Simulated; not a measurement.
Task: All-electron atom: the curium ion Cm5+ in [Rn] 5f5. Calculated with a radial shooting solver on a logarithmic mesh with Libxc functionals: scalar-relativistic Kohn-Sham, PBEsol, spin-polarised, spherical densities, point nucleus; open shells are filled with parallel spins first (spin-orbit coupling, left out, can overturn this in heavy ions). Some entries of the table are withheld. Estimate them.

orbital,occ.,eigenvalue (eV),<r> (bohr),<r^2> (bohr^2)
1s down,1,-129004.3,0.01278,0.0002309
1s up,1,-129004.3,0.01278,0.0002309
2s up,1,-24572.60,0.05364,0.003432
2s down,1,-24572.57,0.05364,0.003432
2p up,3,-20081.55,0.05066,0.003150
2p down,3,-20081.52,0.05066,0.003150
3s up,1,-6336.916,0.1386,0.02201
3s down,1,-6336.236,0.1386,0.02201
3p up,3,-5104.164,0.1439,0.02405
3p down,3,-5103.449,0.1439,0.02405
3d up,5,-4110.451,0.1312,0.02010
3d down,5,-4109.884,0.1312,0.02010
4s up,1,-1701.811,0.2987,0.1006
4s down,1,-1701.351,0.2987,0.1006
4p up,3,-1300.142,0.3238,0.1190
4p down,3,-1299.744,0.3238,0.1190
4d up,5,-922.3941,0.3352,0.1291
4d down,5,-921.9513,0.3351,0.1291
4f up,7,-530.9132,0.3275,0.1250
4f down,7,-530.2378,0.3274,0.1249
5s up,1,-435.0536,0.6125,0.4192
5s down,1,-432.8731,0.6113,0.4175
5p up,3,-308.0916,0.6913,0.5360
5p down,3,-305.3026,0.6896,0.5335
5d up,5,-181.2703,(1),(2)
5d down,5,-177.9815,(3),(4)
6s up,1,-112.0899,1.297,1.870
6s down,1,-109.1551,1.307,1.899
6p up,3,-78.7255,1.549,2.675
6p down,3,-76.5716,1.568,2.739
5f up,5,-64.2961,1.099,(5)
5f down,0,-61.0010,1.112,(6)

Result: 
(1) 5d up <r> (bohr): 0.7995
(2) 5d up <r^2> (bohr^2): 0.7242
(3) 5d down <r> (bohr): 0.7977
(4) 5d down <r^2> (bohr^2): 0.7216
(5) 5f up <r^2> (bohr^2): 1.417
(6) 5f down <r^2> (bohr^2): 1.459

The calculation behind this took 0.39 s of wall time on one thread (processor not recorded).
